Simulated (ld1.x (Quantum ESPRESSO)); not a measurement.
Logarithmic derivatives: In, PAW

```
Element                 : In
Generator               : ld1.x (Quantum ESPRESSO) 7.5
Type                    : PAW
Functional              : PBE
Relativity              : fully relativistic
Frozen core             : [Kr]
Valence charge          : 13
Reference configuration : 4d10 5s1 5p0 (charge +2)
Partial waves           : 5s (bound): rcut 1.95, rcutus 2.45 bohr; 5s channel at -0.75 Ry: rcut 1.95, rcutus 2.45 bohr; 5p (bound, empty): rcut 2.05, rcutus 2.45 bohr; 5p channel at -0.85 Ry: rcut 2.05, rcutus 2.45 bohr; 4d (bound): rcut 1.45, rcutus 1.75 bohr; 4d channel at 0.2 Ry: rcut 1.45, rcutus 1.75 bohr
Local potential         : all-electron potential smoothed inside 2.20 bohr (lloc = -1)
Core correction         : Bessel-smoothed model core inside 1.15 bohr
Augmentation charge     : BESSEL, radius 1.50 bohr
```

Open shells are filled in proportion to 2j + 1 (rel_dist='average').

The phase is arctan(r·u′/u) with u = r·R(r), unwrapped; energies in Ry, scanned from -5 to 5 Ry. A pole is an energy at which the radial function vanishes at the test radius. The pseudo phase is shifted by a multiple of π to meet the all-electron one at the reference energy, and phase errors are pseudo minus all-electron; the curves can meet again beyond the range given. Levels narrower than the energy grid can be missing from the lists of poles.

```json
{"channel": "s", "radius (bohr)": "2.66", "reference energy (Ry)": "-1.74", "poles, all-electron": "-0.39", "poles, pseudo": "-0.39, 2.20", "unbroken range about the reference energy with phases within 0.05 rad": "below 1.7", "phase error 1 Ry above the reference energy (rad)": "-0.000"}
{"channel": "p1/2", "radius (bohr)": "2.66", "reference energy (Ry)": "-1.22", "poles, all-electron": "0.71", "poles, pseudo": "0.70", "unbroken range about the reference energy with phases within 0.05 rad": "below 2.9", "phase error 1 Ry above the reference energy (rad)": "-0.000"}
{"channel": "p3/2", "radius (bohr)": "2.66", "reference energy (Ry)": "-1.18", "poles, all-electron": "0.91", "poles, pseudo": "0.90", "unbroken range about the reference energy with phases within 0.05 rad": "below 2.8", "phase error 1 Ry above the reference energy (rad)": "-0.000"}
{"channel": "d3/2", "radius (bohr)": "2.66", "reference energy (Ry)": "-2.72", "poles, all-electron": "-2.64, 3.06", "poles, pseudo": "-2.64, 3.06", "unbroken range about the reference energy with phases within 0.05 rad": "the whole range", "phase error 1 Ry above the reference energy (rad)": "+0.000"}
{"channel": "d5/2", "radius (bohr)": "2.66", "reference energy (Ry)": "-2.66", "poles, all-electron": "-2.57, 3.11", "poles, pseudo": "-2.57, 3.11", "unbroken range about the reference energy with phases within 0.05 rad": "the whole range", "phase error 1 Ry above the reference energy (rad)": "+0.000"}
```

The ghost test of this file was not conclusive.

Phases in the p1/2 channel:

```csv
E (Ry),all-electron,pseudo
-5.00,1.360,1.360
-4.48,1.340,1.340
-3.96,1.313,1.313
-3.44,1.275,1.275
-2.92,1.215,1.215
-2.40,1.106,1.106
-1.88,0.846,0.846
-1.36,-0.022,-0.022
-0.84,-1.047,-1.047
-0.32,-1.366,-1.366
0.20,-1.497,-1.497
0.72,-1.572,-1.573
1.24,-1.628,-1.630
1.76,-1.678,-1.683
2.28,-1.732,-1.745
2.80,-1.803,-1.843
3.32,-1.917,-2.081
3.84,-2.162,-3.330
4.36,-2.905,-4.401
4.88,-3.959,-4.620
```

Run time: the calculation behind this took 2.2 s of wall time on one thread (processor not recorded).
